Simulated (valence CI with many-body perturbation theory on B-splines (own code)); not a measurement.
**Bk³²⁺: one-electron terms**

Method: valence CI with perturbative core correlation (CI+MBPT): five valence electrons over a frozen Dirac-Fock core [Kr] 4d10 4f14, radial functions for each j: 9 s, 9 p, 8 d, 6 f, 3 g, 1 h, with the one-electron correlation potential Σ1, the two-electron term Σ2, the three-electron term Σ3, Breit, model QED; selected CI, second order for the rest (own B-spline code, finite nucleus).

The last digits are not significant, and no measured levels were compared; by estimate large intervals hold to a few tenths of a per cent, small ones and those within an open d or f shell to about a per cent. The list stops below the first excitations out of the core.

These are the spectroscopic orbitals of the CI (the correlating ones are not listed), shaped by the core and the other valence electrons. h is the expectation value of the core's Dirac-Fock operator, without the valence repulsion; Σ1 is computed up to l = 3 at one energy for each symmetry, that of its lowest orbital but kept below the first core excitation, so for empty shells it is not the orbital's own correlation shift; Breit and QED include the response of the core.

```tsv
Orbital	h (hartree)	Σ1 (cm⁻¹)	Breit (cm⁻¹)	QED (cm⁻¹)	⟨r⟩ (bohr)
5s1/2	-51.252	-25562	10799	8630	0.5650
6s1/2	-31.208	-8587	4833	3888	0.9340
7s1/2	-21.075	-4081	2534	2077	1.396
8s1/2	-15.205	-2319	1523	1251	1.945
5p1/2	-48.334	-25459	16408	1167	0.5756
6p1/2	-29.736	-8601	7352	525	0.9596
7p1/2	-20.238	-4184	3914	287	1.432
8p1/2	-14.683	-2406	2381	175	1.994
5p3/2	-44.432	-19384	7746	1471	0.6301
6p3/2	-27.866	-7110	3621	690	1.027
7p3/2	-19.185	-3586	2305	385	1.513
8p3/2	-14.031	-2104	1422	238	2.089
5d3/2	-39.901	-16824	5871	-328	0.6542
6d3/2	-25.533	-6590	2834	-155	1.077
7d3/2	-17.831	-3480	1628	-88.0	1.584
5d5/2	-39.174	-15564	3789	-8.0	0.6686
6d5/2	-25.169	-6206	1828	-1.5	1.094
7d5/2	-17.62	-3296	1077	-0.1	1.604
5f5/2	-33.646	-12825	1676	-295	0.7048
6f5/2	-22.357	-5634	909	-154	1.160
5f7/2	-33.455	-12375	715	-174	0.7102
6f7/2	-22.257	-5437	371	-91.1	1.166
5g7/2	-28.408		309	-52.0	0.7346
5g9/2	-28.389		-65.1	-24.9	0.7358
```

Among the shells of the start configuration 5s2 5p3, Σ1 is largest in size for 5s1/2, where it is 0.23 % of h.

Lowest root of each symmetry, sizes in configuration state functions:

| J | Parity | Roots | Reference | Variational | Second order | Change by selected CI (cm⁻¹) | Change by second order (cm⁻¹) |
| --- | --- | --- | --- | --- | --- | --- | --- |
| 1/2 | even | 3 | 56 | 23631 | 441705 | -10509 | -28 |
| 3/2 | even | 4 | 93 | 36198 | 771691 | -12764 | -18 |
| 5/2 | even | 4 | 103 | 39983 | 1098657 | -13197 | -33 |
| 7/2 | even | 2 | 83 | 38134 | 1028484 | -12434 | -51 |
| 1/2 | odd | 2 | 30 | 21449 | 327710 | -11491 | -19 |
| 3/2 | odd | 4 | 47 | 33868 | 617298 | -10455 | -13 |
| 5/2 | odd | 2 | 44 | 32403 | 846587 | -10253 | -30 |

The run behind this took 2.9 min of wall time on one thread of Arm Neoverse V1. The host was shared with other jobs, which can slow a run.
